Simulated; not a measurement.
Species: the barium ion Ba4+. Configuration: [Kr] 4d9.75 5s2 5p4 5d0.25 (fractional occupations, a model configuration). All-electron calculation, scalar-relativistic Kohn-Sham, MS2 meta-GGA, spin-polarised, spherical densities, finite nucleus; open shells are filled with parallel spins first (spin-orbit coupling, left out, can overturn this in heavy ions); meta-GGA in the generalised Kohn-Sham scheme; Fermi nuclear charge, rms radius 4.8378 fm. Program: a radial shooting solver on a logarithmic mesh with Libxc functionals.

Unscreened Slater integrals over Kohn-Sham orbitals (hartree). They are taken over the spin-up orbitals. Empty in this configuration: 4f.

\begin{tabular}{lr}
integral & value \\ \hline
F0(5d,5d) & 0.40116 \\
F2(5d,5d) & 0.21481 \\
F4(5d,5d) & 0.14543 \\
F0(5d,5p) & 0.44406 \\
F2(5d,5p) & 0.22773 \\
G1(5d,5p) & 0.27056 \\
G3(5d,5p) & 0.17076 \\
F0(5d,5s) & 0.45909 \\
G2(5d,5s) & 0.18285 \\
F0(5d,4d) & 0.51333 \\
F2(5d,4d) & 0.12072 \\
F4(5d,4d) & 0.054440 \\
G0(5d,4d) & 0.029280 \\
G2(5d,4d) & 0.035561 \\
G4(5d,4d) & 0.029416 \\
F0(5d,4f) & 0.48617 \\
F2(5d,4f) & 0.16407 \\
F4(5d,4f) & 0.090238 \\
G1(5d,4f) & 0.096802 \\
G3(5d,4f) & 0.077303 \\
G5(5d,4f) & 0.058883 \\
F0(5p,5p) & 0.51063 \\
F2(5p,5p) & 0.28067 \\
F0(5p,5s) & 0.53679 \\
G1(5p,5s) & 0.36703 \\
F0(5p,4d) & 0.62925 \\
F2(5p,4d) & 0.18858 \\
G1(5p,4d) & 0.055678 \\
G3(5p,4d) & 0.053970 \\
F0(5p,4f) & 0.58447 \\
F2(5p,4f) & 0.23458 \\
G2(5p,4f) & 0.14510 \\
G4(5p,4f) & 0.10943 \\
F0(5s,5s) & 0.56922 \\
F0(5s,4d) & 0.68994 \\
G2(5s,4d) & 0.079582 \\
F0(5s,4f) & 0.63252 \\
G3(5s,4f) & 0.15276 \\
F0(4d,4d) & 1.1346 \\
F2(4d,4d) & 0.57857 \\
F4(4d,4d) & 0.38670 \\
F0(4d,4f) & 0.92286 \\
F2(4d,4f) & 0.42831 \\
F4(4d,4f) & 0.26979 \\
G1(4d,4f) & 0.50572 \\
G3(4d,4f) & 0.31220 \\
G5(4d,4f) & 0.21930 \\
F0(4f,4f) & 0.78832 \\
F2(4f,4f) & 0.36727 \\
F4(4f,4f) & 0.22879 \\
F6(4f,4f) & 0.16411 \\
\end{tabular}

Derived for the open shells (J is the average intra-shell exchange parameter used in DFT+U). 4d: Racah B = F2/49 - 5 F4/441 = 0.007423 hartree, C = 35 F4/441 = 0.03069 hartree, C/B = 4.13, F4/F2 = 0.668, J = (F2 + F4)/14 = 0.06895 hartree. 5p: J = F2/5 = 0.05613 hartree. 5d: Racah B = F2/49 - 5 F4/441 = 0.002735 hartree, C = 35 F4/441 = 0.01154 hartree, C/B = 4.22, F4/F2 = 0.677, J = (F2 + F4)/14 = 0.02573 hartree.

Run time: the run behind this took 0.29 s (wall time) on one thread (processor not recorded).
